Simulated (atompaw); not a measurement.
## Cutoff test, H (Z = 1), PAW (atompaw)

```json
{"Element": "H (Z = 1)", "Generator": "atompaw 4.2.0.5", "Type": "PAW", "Functional": "PBE", "Relativity": "scalar-relativistic", "Frozen core": "none", "Valence charge": "1", "Reference configuration": "1s1", "Partial waves": "1s (bound): rc 1.15 bohr; 1s channel at 1.95 Ry: rc 1.15 bohr", "Local potential": "ultrasoft scheme with l = 1 at 0 Ry, radius 1.10 bohr", "Core correction": "none", "Augmentation charge": "besselshape compensation charge, radius 0.90 bohr; PAW radius 1.15 bohr; waves and projectors: modrrkj vanderbiltortho"}
```

The pseudo-atom Hamiltonian at the reference potential is diagonalised in spherical Bessel functions j_l(qr) that vanish at 20 bohr, with q² up to the cutoff. All-electron valence levels (Ry): 1s -0.4772.

Question: How do the lowest levels (Ry) of each channel move with the cutoff, and are there ghosts?

Answer:

```tsv
cutoff (Ry)	s #1	s #2	p #1	d #1	d #2	f #1	f #2	Σ f·Δε (mRy)
8	-0.4601	0.0108	0.0293	0.0770	0.1845	0.1190	0.2589	17.1
10	-0.4675	0.0104	0.0293	0.0770	0.1845	0.1190	0.2589	9.8
15	-0.4743	0.0101	0.0293	0.0770	0.1845	0.1190	0.2589	2.9
18	-0.4761	0.0100	0.0293	0.0770	0.1845	0.1190	0.2589	1.1
25	-0.4769	0.0100	0.0293	0.0770	0.1845	0.1190	0.2589	0.3
30	-0.4771	0.0100	0.0293	0.0770	0.1845	0.1190	0.2589	0.1
400	-0.4772	0.0098	0.0293	0.0770	0.1845	0.1190	0.2589	0.0
```

Result: no extra level below or beside the all-electron valence levels (s, p, d, f tested); 10 mRy is reached at 10 Ry and 1 mRy at 21 Ry.

Timing: the atompaw run behind this needed 0.14 s of wall time on one thread (processor not recorded).
